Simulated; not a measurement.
Relaxation of C12H10N2Zr⁻, that is ZrCp2(CN)2 with one electron more with UKS PBE-D4/def2-SVP.

```sh
$ dft run in.yaml --threads 2 --pin off --events-out ev --progress --plain --max-ram 32768MiB --backend cuda --devices 0, --max-vram 18GiB
```

```yaml
crystal:
  periodic: [false, false, false]
  atoms:
    - {symbol: Zr, position_ang: [0.407073, 0.000531, 0.002246]}
    - {symbol: C, position_ang: [-1.547907, 0.178703, 1.553873]}
    - {symbol: C, position_ang: [-0.631494, 1.194361, 1.952038]}
    - {symbol: C, position_ang: [0.541849, 0.555411, 2.460923]}
    - {symbol: C, position_ang: [0.350126, -0.852762, 2.376698]}
    - {symbol: C, position_ang: [-0.936591, -1.088622, 1.800697]}
    - {symbol: H, position_ang: [-2.551165, 0.341440, 1.141637]}
    - {symbol: H, position_ang: [-0.786764, 2.277773, 1.874921]}
    - {symbol: H, position_ang: [1.437682, 1.065643, 2.833893]}
    - {symbol: H, position_ang: [1.067563, -1.622089, 2.682961]}
    - {symbol: H, position_ang: [-1.378321, -2.073268, 1.601263]}
    - {symbol: C, position_ang: [-1.390003, -0.628288, -1.598465]}
    - {symbol: C, position_ang: [-0.197660, -1.183684, -2.144755]}
    - {symbol: C, position_ang: [0.661946, -0.104946, -2.512277]}
    - {symbol: C, position_ang: [-0.010087, 1.118959, -2.223945]}
    - {symbol: C, position_ang: [-1.272667, 0.799775, -1.642775]}
    - {symbol: H, position_ang: [-2.256068, -1.195429, -1.235383]}
    - {symbol: H, position_ang: [0.034849, -2.250074, -2.245061]}
    - {symbol: H, position_ang: [1.672945, -0.202533, -2.927108]}
    - {symbol: H, position_ang: [0.385823, 2.125555, -2.398339]}
    - {symbol: H, position_ang: [-2.032440, 1.523103, -1.321379]}
    - {symbol: C, position_ang: [1.738922, 1.805126, 0.011051]}
    - {symbol: N, position_ang: [2.464834, 2.735510, 0.027646]}
    - {symbol: C, position_ang: [1.748457, -1.796889, -0.022161]}
    - {symbol: N, position_ang: [2.479108, -2.723296, -0.048208]}
basis:
  gaussian: {orbitals: def2-SVP}
total_charge: -1
magnetization: {spin_polarized: true, initial_magnetization: 1}
hamiltonian: {xc: pbe, dispersion: d4}
scf: {lower_state_search: "off"}
output: {orbitals: {seedname: orbitals}}
relax: {f_tol: 0.03, max_steps: 70}
```

It took 62 s on 2 threads of AMD EPYC 7R13 on a shared host and a share (18 GiB) of an NVIDIA H100 80GB HBM3.

Positions (Å) and forces (eV/Å) at steps 1, 2, 3, 4, 6, 7, 8, 9, 10, 11, 12 of 20:

```xyz
25
step=1 energy=-16840.6915 eV
Zr    0.407    0.001    0.002   -0.880    0.065   -0.064
C    -1.548    0.179    1.554    0.024   -0.079   -0.210
C    -0.631    1.194    1.952    0.020    0.360   -0.028
C     0.542    0.555    2.461    0.150   -0.226    0.204
C     0.350   -0.853    2.377   -0.089    0.106    0.220
C    -0.937   -1.089    1.801    0.042   -0.289    0.226
H    -2.551    0.341    1.142   -0.002   -0.005   -0.037
H    -0.787    2.278    1.875    0.015   -0.013    0.008
H     1.438    1.066    2.834   -0.001   -0.016   -0.040
H     1.068   -1.622    2.683    0.014    0.006   -0.065
H    -1.378   -2.073    1.601    0.023   -0.007   -0.005
C    -1.390   -0.628   -1.598   -0.061    0.104   -0.187
C    -0.198   -1.184   -2.145   -0.180   -0.244    0.114
C     0.662   -0.105   -2.512    0.342    0.072   -0.069
C    -0.010    1.119   -2.224   -0.229    0.147    0.016
C    -1.273    0.800   -1.643   -0.060    0.005   -0.322
H    -2.256   -1.195   -1.235    0.007    0.000    0.062
H     0.035   -2.250   -2.245   -0.002    0.013    0.031
H     1.673   -0.203   -2.927   -0.027    0.005    0.022
H     0.386    2.126   -2.398    0.001   -0.005    0.054
H    -2.032    1.523   -1.321    0.014    0.007    0.057
C     1.739    1.805    0.011    0.203   -0.528    0.007
N     2.465    2.736    0.028    0.241    0.599    0.003
C     1.748   -1.797   -0.022    0.192    0.519    0.012
N     2.479   -2.723   -0.048    0.247   -0.594   -0.009
25
step=2 energy=-16840.7950 eV
Zr    0.320    0.008   -0.009    0.494   -0.061    0.088
C    -1.542    0.153    1.563   -0.262   -0.059   -0.005
C    -0.635    1.179    1.972    0.140    0.257   -0.125
C     0.534    0.541    2.502    0.002   -0.028   -0.082
C     0.337   -0.866    2.443   -0.074    0.062   -0.098
C    -0.949   -1.114    1.874    0.160   -0.135   -0.175
H    -2.530    0.309    1.111   -0.022   -0.007    0.090
H    -0.782    2.262    1.868   -0.008   -0.010    0.042
H     1.441    1.053    2.843   -0.011   -0.011   -0.001
H     1.071   -1.630    2.723    0.001   -0.004    0.014
H    -1.381   -2.103    1.674   -0.011   -0.008    0.021
C    -1.461   -0.606   -1.683    0.037    0.052    0.053
C    -0.242   -1.171   -2.160   -0.011   -0.140    0.092
C     0.635   -0.094   -2.511    0.104    0.011    0.053
C    -0.055    1.135   -2.267   -0.068    0.054    0.098
C    -1.346    0.821   -1.751    0.146   -0.018    0.041
H    -2.321   -1.168   -1.297   -0.040    0.000   -0.040
H     0.007   -2.239   -2.206   -0.028    0.038   -0.031
H     1.670   -0.195   -2.865   -0.081    0.013    0.021
H     0.363    2.140   -2.397   -0.022   -0.013   -0.021
H    -2.100    1.548   -1.423   -0.039    0.013   -0.027
C     1.885    1.694    0.007   -0.127   -0.052   -0.003
N     2.595    2.644    0.025   -0.080   -0.146   -0.009
C     1.886   -1.677   -0.012   -0.106    0.033    0.009
N     2.600   -2.625   -0.022   -0.094    0.161   -0.006
25
step=3 energy=-16840.8208 eV
Zr    0.342    0.002   -0.003    0.054    0.001   -0.021
C    -1.554    0.151    1.558   -0.065   -0.039   -0.050
C    -0.641    1.184    1.948    0.004    0.105    0.011
C     0.530    0.548    2.477    0.004   -0.049    0.009
C     0.339   -0.860    2.418   -0.005    0.051   -0.034
C    -0.942   -1.116    1.840    0.013   -0.040    0.048
H    -2.561    0.303    1.148    0.042   -0.011   -0.003
H    -0.801    2.266    1.865    0.000   -0.020    0.013
H     1.434    1.062    2.823    0.000   -0.010   -0.010
H     1.073   -1.621    2.704    0.009    0.002   -0.009
H    -1.375   -2.107    1.652    0.000    0.006    0.008
C    -1.454   -0.603   -1.660    0.005    0.031   -0.007
C    -0.239   -1.174   -2.140   -0.022   -0.080    0.022
C     0.641   -0.097   -2.489    0.051    0.007   -0.008
C    -0.044    1.134   -2.242   -0.045    0.027    0.021
C    -1.333    0.823   -1.723    0.055   -0.008   -0.036
H    -2.327   -1.162   -1.298    0.002    0.014    0.004
H    -0.004   -2.243   -2.207   -0.008    0.024   -0.001
H     1.671   -0.201   -2.853   -0.029    0.007    0.018
H     0.370    2.138   -2.386   -0.004   -0.010    0.006
H    -2.092    1.552   -1.412   -0.004   -0.004    0.009
C     1.882    1.678    0.004   -0.018   -0.005    0.013
N     2.595    2.625    0.013   -0.009   -0.033   -0.005
C     1.886   -1.670   -0.009   -0.017   -0.002    0.003
N     2.603   -2.613   -0.027   -0.011    0.035   -0.002
25
step=4 energy=-16840.8225 eV
Zr    0.340    0.002   -0.003   -0.018   -0.002   -0.011
C    -1.556    0.144    1.554   -0.029   -0.024    0.015
C    -0.649    1.183    1.946    0.012    0.031   -0.005
C     0.526    0.552    2.472   -0.010   -0.005    0.002
C     0.343   -0.856    2.412   -0.009    0.016    0.020
C    -0.939   -1.120    1.844    0.018   -0.012   -0.014
H    -2.562    0.289    1.139    0.017   -0.006    0.008
H    -0.816    2.264    1.866    0.002   -0.009    0.000
H     1.430    1.070    2.813   -0.001   -0.005   -0.001
H     1.084   -1.613    2.693    0.000    0.005    0.005
H    -1.369   -2.113    1.661    0.003    0.003   -0.004
C    -1.458   -0.596   -1.659   -0.003    0.015   -0.005
C    -0.245   -1.174   -2.137   -0.008   -0.029    0.010
C     0.641   -0.100   -2.484    0.017    0.003   -0.008
C    -0.041    1.134   -2.240   -0.009    0.006    0.003
C    -1.331    0.828   -1.724    0.018    0.003   -0.016
H    -2.334   -1.150   -1.297    0.000    0.010    0.001
H    -0.014   -2.244   -2.203   -0.003    0.010   -0.001
H     1.671   -0.208   -2.843   -0.008    0.003    0.003
H     0.378    2.137   -2.382    0.000   -0.004    0.000
H    -2.088    1.560   -1.412   -0.003   -0.004    0.004
C     1.884    1.668    0.009    0.005    0.009   -0.001
N     2.607    2.607    0.014    0.001   -0.010   -0.001
C     1.885   -1.663   -0.009    0.004   -0.008   -0.004
N     2.612   -2.599   -0.030    0.001    0.008    0.000
25
step=6 energy=-16840.8252 eV
Zr    0.329   -0.001   -0.004   -0.023   -0.020    0.018
C    -1.565    0.095    1.559    0.054    0.020    0.003
C    -0.687    1.168    1.939   -0.008   -0.082    0.017
C     0.505    0.574    2.472   -0.022    0.026   -0.012
C     0.365   -0.839    2.422    0.024   -0.008    0.001
C    -0.908   -1.148    1.854   -0.019    0.026   -0.014
H    -2.574    0.206    1.143   -0.013    0.003    0.002
H    -0.888    2.242    1.856   -0.004   -0.001   -0.005
H     1.394    1.119    2.808   -0.008    0.000   -0.001
H     1.130   -1.569    2.709   -0.010    0.012   -0.004
H    -1.308   -2.155    1.678    0.005    0.009    0.003
C    -1.479   -0.554   -1.663    0.003   -0.011    0.019
C    -0.280   -1.169   -2.131    0.013    0.048   -0.004
C     0.636   -0.119   -2.482   -0.046    0.009    0.006
C    -0.015    1.135   -2.248    0.027   -0.044   -0.021
C    -1.314    0.866   -1.736   -0.017    0.021    0.015
H    -2.373   -1.080   -1.300    0.007    0.004   -0.009
H    -0.078   -2.244   -2.194    0.002   -0.006    0.000
H     1.665   -0.253   -2.834    0.008   -0.005   -0.005
H     0.431    2.126   -2.392    0.003   -0.005    0.001
H    -2.053    1.617   -1.427    0.009   -0.003   -0.007
C     1.895    1.642    0.014    0.038    0.050   -0.001
N     2.646    2.559    0.018   -0.031   -0.030    0.002
C     1.890   -1.650   -0.017    0.027   -0.028   -0.006
N     2.638   -2.568   -0.045   -0.020    0.014    0.002
25
step=7 energy=-16840.8268 eV
Zr    0.325   -0.005   -0.004   -0.029   -0.020    0.015
C    -1.571    0.044    1.560    0.083    0.029    0.009
C    -0.728    1.148    1.935    0.002   -0.114    0.018
C     0.482    0.597    2.473   -0.040    0.008   -0.016
C     0.390   -0.820    2.430    0.008    0.002   -0.025
C    -0.873   -1.176    1.861   -0.011    0.050   -0.005
H    -2.584    0.120    1.144    0.013    0.003    0.014
H    -0.965    2.216    1.846    0.003   -0.030   -0.005
H     1.354    1.172    2.806   -0.035   -0.011   -0.011
H     1.180   -1.523    2.723   -0.036    0.030   -0.018
H    -1.240   -2.197    1.691    0.018    0.037    0.011
C    -1.498   -0.507   -1.659    0.023   -0.003    0.023
C    -0.316   -1.164   -2.122    0.012    0.071   -0.005
C     0.630   -0.143   -2.483   -0.071    0.025    0.016
C     0.018    1.132   -2.258    0.017   -0.075   -0.024
C    -1.289    0.907   -1.744   -0.002    0.006    0.021
H    -2.410   -1.001   -1.295    0.036    0.012   -0.022
H    -0.148   -2.245   -2.180   -0.003    0.019    0.002
H     1.655   -0.311   -2.834   -0.016   -0.005    0.004
H     0.495    2.108   -2.408   -0.010   -0.029    0.006
H    -2.006    1.683   -1.439    0.032   -0.016   -0.017
C     1.897    1.633    0.023    0.061    0.071    0.001
N     2.661    2.540    0.029   -0.059   -0.052    0.003
C     1.892   -1.647   -0.031    0.043   -0.035    0.003
N     2.650   -2.558   -0.065   -0.039    0.027    0.002
25
step=8 energy=-16840.8283 eV
Zr    0.327   -0.005   -0.005   -0.037   -0.020    0.035
C    -1.570    0.024    1.559    0.069    0.018    0.002
C    -0.740    1.138    1.933    0.004   -0.088    0.016
C     0.476    0.602    2.472   -0.033   -0.012   -0.018
C     0.402   -0.817    2.428   -0.004    0.015   -0.019
C    -0.857   -1.188    1.860   -0.005    0.049   -0.002
H    -2.585    0.088    1.145    0.025    0.002    0.015
H    -0.989    2.203    1.843    0.005   -0.037   -0.001
H     1.341    1.188    2.805   -0.036   -0.014   -0.012
H     1.201   -1.510    2.720   -0.039    0.030   -0.016
H    -1.212   -2.213    1.691    0.019    0.039    0.010
C    -1.504   -0.487   -1.654    0.027    0.009    0.021
C    -0.333   -1.162   -2.117    0.012    0.053    0.004
C     0.627   -0.156   -2.486   -0.058    0.031    0.013
C     0.034    1.127   -2.266    0.009   -0.071   -0.015
C    -1.275    0.925   -1.746    0.008   -0.004    0.007
H    -2.423   -0.967   -1.288    0.040    0.014   -0.023
H    -0.180   -2.247   -2.171   -0.005    0.028    0.002
H     1.649   -0.340   -2.839   -0.026   -0.003    0.007
H     0.525    2.096   -2.421   -0.015   -0.033    0.008
H    -1.980    1.712   -1.444    0.033   -0.019   -0.017
C     1.887    1.646    0.031    0.054    0.055   -0.008
N     2.643    2.559    0.042   -0.053   -0.046    0.003
C     1.892   -1.651   -0.029    0.040   -0.023   -0.015
N     2.644   -2.566   -0.062   -0.033    0.024    0.003
25
step=9 energy=-16840.8284 eV
Zr    0.329   -0.007    0.003   -0.024    0.037   -0.125
C    -1.572   -0.056    1.560    0.009   -0.043    0.040
C    -0.797    1.093    1.941    0.032    0.013   -0.002
C     0.443    0.619    2.479   -0.016   -0.085   -0.034
C     0.441   -0.804    2.428   -0.074    0.070   -0.005
C    -0.804   -1.234    1.864    0.047    0.048    0.000
H    -2.593   -0.036    1.153    0.087   -0.005    0.034
H    -1.096    2.147    1.844    0.024   -0.086    0.013
H     1.278    1.249    2.814   -0.057   -0.043   -0.025
H     1.273   -1.459    2.716   -0.053    0.036   -0.011
H    -1.110   -2.276    1.696    0.025    0.066    0.006
C    -1.522   -0.398   -1.626    0.103    0.071   -0.019
C    -0.396   -1.160   -2.083   -0.007    0.056    0.024
C     0.623   -0.225   -2.486   -0.084    0.072    0.011
C     0.115    1.099   -2.296   -0.064   -0.119    0.029
C    -1.204    0.998   -1.758    0.101   -0.083   -0.016
H    -2.473   -0.812   -1.256    0.108    0.050   -0.047
H    -0.313   -2.257   -2.116   -0.013    0.143    0.005
H     1.631   -0.485   -2.844   -0.143    0.031    0.055
H     0.670    2.032   -2.475   -0.075   -0.120    0.025
H    -1.855    1.842   -1.476    0.089   -0.101   -0.037
C     1.839    1.698    0.042    0.082    0.107    0.035
N     2.551    2.646    0.066   -0.099   -0.132   -0.006
C     1.906   -1.643   -0.072    0.016   -0.025    0.057
N     2.639   -2.572   -0.120   -0.017    0.042   -0.007
25
step=10 energy=-16840.8317 eV
Zr    0.318    0.000   -0.011    0.048   -0.031    0.149
C    -1.568   -0.060    1.562    0.021   -0.010   -0.004
C    -0.792    1.088    1.940    0.004   -0.014   -0.017
C     0.452    0.612    2.468   -0.026   -0.062    0.004
C     0.447   -0.809    2.418   -0.037    0.056   -0.031
C    -0.797   -1.238    1.853    0.007    0.044    0.018
H    -2.591   -0.041    1.161    0.048   -0.003    0.020
H    -1.092    2.141    1.850    0.014   -0.055    0.009
H     1.288    1.241    2.800   -0.043   -0.033   -0.014
H     1.278   -1.465    2.705   -0.039    0.031   -0.016
H    -1.102   -2.280    1.683    0.015    0.046    0.009
C    -1.531   -0.390   -1.631    0.040    0.055   -0.013
C    -0.411   -1.159   -2.087    0.023    0.040   -0.001
C     0.610   -0.231   -2.499   -0.066    0.050    0.030
C     0.109    1.095   -2.312   -0.022   -0.097    0.018
C    -1.206    1.003   -1.769    0.037   -0.041   -0.032
H    -2.481   -0.797   -1.257    0.074    0.036   -0.034
H    -0.333   -2.254   -2.114   -0.010    0.088   -0.002
H     1.614   -0.497   -2.856   -0.084    0.016    0.031
H     0.668    2.023   -2.494   -0.045   -0.074    0.016
H    -1.850    1.850   -1.487    0.059   -0.068   -0.030
C     1.837    1.692    0.065    0.028    0.078   -0.051
N     2.556    2.634    0.102   -0.041   -0.063    0.004
C     1.914   -1.619   -0.028    0.021   -0.038   -0.075
N     2.663   -2.537   -0.061   -0.025    0.047    0.011
25
step=11 energy=-16840.8354 eV
Zr    0.322    0.000   -0.005   -0.005   -0.023    0.036
C    -1.571   -0.056    1.563    0.036   -0.003    0.000
C    -0.791    1.089    1.941   -0.004   -0.033    0.017
C     0.448    0.607    2.475   -0.014   -0.022   -0.024
C     0.438   -0.813    2.421   -0.015    0.022   -0.004
C    -0.805   -1.237    1.854   -0.005    0.034    0.005
H    -2.592   -0.033    1.159    0.020    0.000    0.006
H    -1.088    2.142    1.855    0.005   -0.025    0.003
H     1.284    1.231    2.812   -0.017   -0.013   -0.010
H     1.267   -1.472    2.707   -0.021    0.016   -0.007
H    -1.113   -2.276    1.682    0.007    0.024    0.004
C    -1.528   -0.391   -1.628    0.016    0.022    0.001
C    -0.409   -1.160   -2.081    0.021    0.035   -0.002
C     0.611   -0.233   -2.492   -0.053    0.039    0.020
C     0.111    1.092   -2.307   -0.001   -0.075   -0.011
C    -1.204    1.000   -1.767    0.019   -0.011   -0.002
H    -2.479   -0.796   -1.256    0.034    0.016   -0.016
H    -0.333   -2.254   -2.109   -0.004    0.032    0.001
H     1.614   -0.498   -2.848   -0.030    0.003    0.011
H     0.668    2.019   -2.490   -0.018   -0.032    0.006
H    -1.848    1.846   -1.490    0.028   -0.026   -0.012
C     1.837    1.695    0.049   -0.012    0.004   -0.003
N     2.558    2.634    0.080    0.006    0.010    0.000
C     1.921   -1.613   -0.043    0.021   -0.013   -0.023
N     2.682   -2.521   -0.081   -0.017    0.020    0.003
25
step=12 energy=-16840.8376 eV
Zr    0.322    0.001   -0.001   -0.025    0.012   -0.032
C    -1.573   -0.073    1.563    0.017    0.005    0.024
C    -0.803    1.077    1.948    0.010   -0.027   -0.017
C     0.441    0.603    2.476   -0.018    0.001    0.017
C     0.440   -0.816    2.422    0.000   -0.004   -0.018
C    -0.799   -1.247    1.855    0.006    0.012   -0.002
H    -2.593   -0.056    1.159    0.004    0.000    0.006
H    -1.108    2.127    1.866    0.005   -0.007   -0.006
H     1.273    1.233    2.811   -0.008   -0.004    0.002
H     1.273   -1.469    2.707   -0.005    0.004   -0.003
H    -1.099   -2.288    1.679    0.001    0.008    0.001
C    -1.531   -0.367   -1.619    0.017    0.004    0.009
C    -0.427   -1.160   -2.067    0.007    0.025   -0.003
C     0.607   -0.256   -2.491   -0.040    0.024    0.004
C     0.131    1.078   -2.319    0.015   -0.054    0.010
C    -1.182    1.016   -1.771    0.009   -0.002   -0.002
H    -2.489   -0.751   -1.246    0.018    0.008   -0.008
H    -0.371   -2.255   -2.088   -0.002    0.014    0.001
H     1.604   -0.542   -2.846   -0.016    0.000    0.003
H     0.704    1.992   -2.512   -0.006   -0.015    0.006
H    -1.809    1.877   -1.502    0.015   -0.014   -0.008
C     1.818    1.714    0.052   -0.015   -0.015    0.007
N     2.530    2.661    0.083    0.008    0.017    0.000
C     1.935   -1.599   -0.058    0.015    0.005    0.012
N     2.706   -2.498   -0.102   -0.007    0.002   -0.002
```

In the def2 sets Zr takes a core potential; there is no spin–orbit coupling. The highest occupied level of the relaxed charge -1 doublet lies above zero (up to 0.55 eV). By energy differences its removal costs 1.78 eV (each at its own geometry, to the charge 0 singlet, at PBE0-D4/def2-TZVP). The relaxation made no stability test and no search for a lower SCF solution. No other spin state of charge -1 was run.
